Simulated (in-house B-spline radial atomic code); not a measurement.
How numerical settings move a run on No3+, [Rn] 5f13. Computed with an all-electron radial atomic-structure program (B-spline basis): Dirac-Hartree-Fock, average of configuration, Fermi nucleus of rms radius 5.89892 fm.

Command:
```bash
python run_scf.py task.json out
```
Settings of the sound reference run:
```
Z                102
electrons        99
configuration    [Rn] 5f13
hamiltonian      dirac
method           hf
spin_polarised   False
nucleus          fermi
rms_radius       5.898924
mass_number      259
atomic_mass      259.101
speed_of_light   137.036
knot_spacing     0.22
spline_order     8
gauss_points     12
box_radius       16.22
max_iterations   70
damping          0.5
damped_steps     3
diis_vectors     10
tolerance        1e-08
start            Thomas-Fermi
```

Cost of the run: 1.8 s on 1 thread of Intel(R) Xeon(R) Platinum 8375C CPU @ 2.90GHz, on a shared host.

It converges in 10 iterations to -36739.253450 hartree, with 5f7/2 at -43.9419 eV. The other runs change the listed settings, some to values that make no sense; their results aren't properties of the atom or ion. Radii are in bohr (the nuclear one in fm), a minus after a letter asks for a j subshell, and «unchanged» means within 1e-8 hartree. The run stops when the residual is below 10 × tolerance × max(1, Z/10), or a noise floor if that is larger, and the energy moves by less than 1e-8 × √|E| hartree; so very loose and very tight tolerances often act alike.

```tsv
changed settings	outcome
damping = 0.2	converged in 10 iterations, energy unchanged, 5f7/2 level -7.7e-06 eV
knot_spacing = 1.4	converged in 9 iterations, energy +1.45e+03 hartree from the reference, 5f7/2 level -9.6e+01 eV (the program warns: 5f7/2 reaches the box edge; 2p3/2 reaches the box edge)
damping = 0	converged in 11 iterations, energy unchanged, 5f7/2 level -5.1e-05 eV
max_iterations = 12, tolerance = 1e-06	converged in 8 iterations, energy +1.50e-08 hartree from the reference, 5f7/2 level +1.8e-03 eV
damping = 0.8	converged in 11 iterations, energy unchanged, 5f7/2 level -1.0e-04 eV
knot_spacing = 0.1	converged in 10 iterations, energy +4.39e-07 hartree from the reference, 5f7/2 level +2.8e-07 eV
knot_spacing = 0.55	converged in 11 iterations, energy +8.80e+00 hartree from the reference, 5f7/2 level -4.4e-01 eV (the program warns: 4s1/2 reaches the box edge; 5s1/2 reaches the box edge)
knot_spacing = 0.3	converged in 11 iterations, energy +3.97e-04 hartree from the reference, 5f7/2 level -8.3e-05 eV
gauss_points = 5, max_iterations = 2, damping = 0.95, tolerance = 1e-05	not converged after 2 iterations, last residual 2.7e-01, last energy +1.50e+00 hartree from the reference
knot_spacing = 0.1, box_radius = 0.97, max_iterations = 100, start = bare nucleus	converged in 9 iterations, energy +3.77e+02 hartree from the reference, 5f7/2 level +4.7e+02 eV (the program warns: 5f7/2 has a positive eigenvalue: unbound, held by the box; 5p3/2 has a positive eigenvalue: unbound, held by the box)
electrons = 100, configuration = [Rn] 5f13 7p-1, max_iterations = 100	converged in 10 iterations to -36739.8296 hartree, a different physical problem (warning: 7p1/2 reaches the box edge)
spline_order = 4, box_radius = 32.44, max_iterations = 50, diis_vectors = 2	converged in 12 iterations, energy +3.80e-02 hartree from the reference, 5f7/2 level -4.2e-03 eV
knot_spacing = 0.15	converged in 10 iterations, energy -5.19e-07 hartree from the reference
knot_spacing = 0.4	converged in 11 iterations, energy +5.38e-02 hartree from the reference, 5f7/2 level -5.3e-03 eV
```

(1) What happens with max_iterations = 60, damped_steps = 8, start = bare nucleus?

(2) What happens with tolerance = 1e-13?

(3) What happens with knot_spacing = 1?

(4) What happens with spin_polarised = True?

## Answers

(1) Converged in 16 iterations, energy unchanged, 5f7/2 level -7.2e-05 eV.

(2) Converged in 11 iterations, energy unchanged, 5f7/2 level -8.0e-05 eV.

(3) Converged in 10 iterations, energy +1.00e+03 hartree from the reference, 5f7/2 level -6.9e+01 eV (the program warns: 5f7/2 reaches the box edge; 2s1/2 reaches the box edge).

(4) Stopped with error: spin polarisation is not served with the Dirac Hamiltonian.
